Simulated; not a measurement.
Values are calculated unless marked as measured or tabulated.
The radium ion Ra+, configuration [Rn] 7s1 (the NIST ground configuration). Code: a radial shooting solver on a logarithmic mesh with Libxc functionals. Model: scalar-relativistic Kohn-Sham, r2SCAN, spin-polarised, spherical densities, finite nucleus; open shells are filled with parallel spins first (spin-orbit coupling, left out, can overturn this in heavy ions); meta-GGA in the generalised Kohn-Sham scheme; Fermi nuclear charge, rms radius 5.7211 fm.

Local quantities along the radius. ELF = 1/(1 + alpha^2) is the electron localisation function; alpha = (tau - tau_W)/tau_unif compares the Pauli kinetic energy density with that of the uniform gas (summed over spins); 4 pi r^2 rho is in e/bohr; -r V(r) is the screened charge that the Kohn-Sham potential of spin up presents (atomic units); s = |grad rho|/(2 (3 pi^2)^(1/3) rho^(4/3)) is the reduced gradient. tau is taken from the large components.

| r (bohr) | ELF | alpha | 4 pi r^2 rho | -r V(r) | s |
|---|---|---|---|---|---|
| 0.001785 | 0.999 | 0.02880 | 37.13 | 86.99 | 0.7280 |
| 0.002478 | 0.999 | 0.03667 | 54.26 | 86.57 | 0.6672 |
| 0.00344 | 0.997 | 0.05066 | 75.54 | 86.00 | 0.6368 |
| 0.004775 | 0.994 | 0.07785 | 98.45 | 85.22 | 0.6352 |
| 0.006629 | 0.982 | 0.1369 | 117.5 | 84.19 | 0.6618 |
| 0.009203 | 0.927 | 0.2809 | 125.5 | 82.83 | 0.7103 |
| 0.01277 | 0.707 | 0.6445 | 119.7 | 80.98 | 0.7399 |
| 0.01773 | 0.384 | 1.267 | 110.8 | 78.52 | 0.6242 |
| 0.02462 | 0.383 | 1.269 | 121.0 | 75.56 | 0.3593 |
| 0.03417 | 0.653 | 0.7295 | 154.2 | 71.92 | 0.2875 |
| 0.04744 | 0.732 | 0.6049 | 170.0 | 67.32 | 0.4033 |
| 0.06586 | 0.462 | 1.080 | 144.1 | 61.69 | 0.4664 |
| 0.09142 | 0.405 | 1.211 | 139.6 | 55.28 | 0.2355 |
| 0.1269 | 0.698 | 0.6570 | 162.7 | 48.28 | 0.2821 |
| 0.1762 | 0.489 | 1.022 | 120.5 | 40.39 | 0.4750 |
| 0.2446 | 0.378 | 1.282 | 98.92 | 32.46 | 0.1764 |
| 0.3395 | 0.718 | 0.6274 | 111.8 | 24.99 | 0.2914 |
| 0.4713 | 0.463 | 1.077 | 61.83 | 18.17 | 0.5571 |
| 0.649 | 0.414 | 1.190 | 35.66 | 13.08 | 0.3485 |
| 0.901 | 0.651 | 0.7328 | 26.23 | 9.021 | 0.4900 |
| 1.251 | 0.370 | 1.306 | 12.37 | 5.897 | 0.6451 |
| 1.736 | 0.582 | 0.8467 | 7.038 | 4.024 | 0.5804 |
| 2.41 | 0.656 | 0.7237 | 3.307 | 2.751 | 0.9824 |
| 3.346 | 0.255 | 1.710 | 0.9467 | 2.009 | 1.506 |
| 4.645 | 0.710 | 0.6392 | 0.3233 | 1.686 | 1.693 |
| 6.448 | 0.971 | 0.1732 | 0.07746 | 1.539 | 3.793 |
| 8.951 | 0.997 | 0.05570 | 0.005210 | 1.070 | 13.20 |

On this mesh the ELF has minima near r = 0.021, 0.077, 0.21, 0.55, 1.3, 3.3 bohr, which separate the shells, and maxima near 0.040 (0.73), 0.13 (0.70), 0.34 (0.72), 0.90 (0.65), 2.1 (0.70).

Time and hardware: the calculation behind this took 0.29 s of wall time on one thread of Arm Neoverse V2. The host was shared with other jobs, which can slow a run.
